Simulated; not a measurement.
`CNB[SiH3]` + `[OH][Sn][F]` → `[F][Sn][O][SiH3]` + `BNC`  (cleavage of the Si–B bond)

Isolated molecules relaxed with PBE0-D4/def2-TZVP; ΔE leaves out vibrations. CCSD(T)/CBS is the MP2 limit (def2-TZVPP, def2-QZVPP) plus CCSD(T) − MP2 in def2-TZVPP, frozen cores. DFT in def2-TZVPP. HSE06 is defined as in plane-wave codes. Elements past krypton have def2 core potentials. For Sn outer-core shells are correlated without core-valence functions, which leaves a few kJ/mol of doubt a bond. Each species was taken in one conformer, which may not be the lowest.

CCSD(T)/CBS gives -1.30 eV.

(1) Another level gave -1.14 eV. Which?
A. r2SCANh/def2-TZVPP
B. HSE06/def2-TZVPP
C. MP2/def2-TZVPP
D. PBE/def2-TZVPP

Largest T1 diagnostic among the species: 0.018.

## Answers

(1) B. HSE06 -1.14, r2SCANh -1.25, PBE -1.03, MP2/def2-TZVPP -1.39 eV.

From PBE to PBE0 (25 % exact exchange), in def2-TZVPP and without D4, ΔE moves by −0.11 eV. In def2-TZVPP, CCSD(T) changes the Hartree–Fock value by +0.31 eV (the triples alone add +0.04 eV) and MP2 changes it by +0.23 eV.

CCSD(T)/CBS has its own doubt, a few kJ/mol and more with outer-core shells, so smaller differences from it don't rank the levels.

Wall-clock times of runs on species here: CCSD(T)/def2-QZVPP single point (2 runs), 25 to 86 s each. They ran on 2 to 4 threads of Arm Neoverse V2 (where recorded), plus one NVIDIA H100 GPU for one of the runs. Some shared hosts and GPUs; development build.
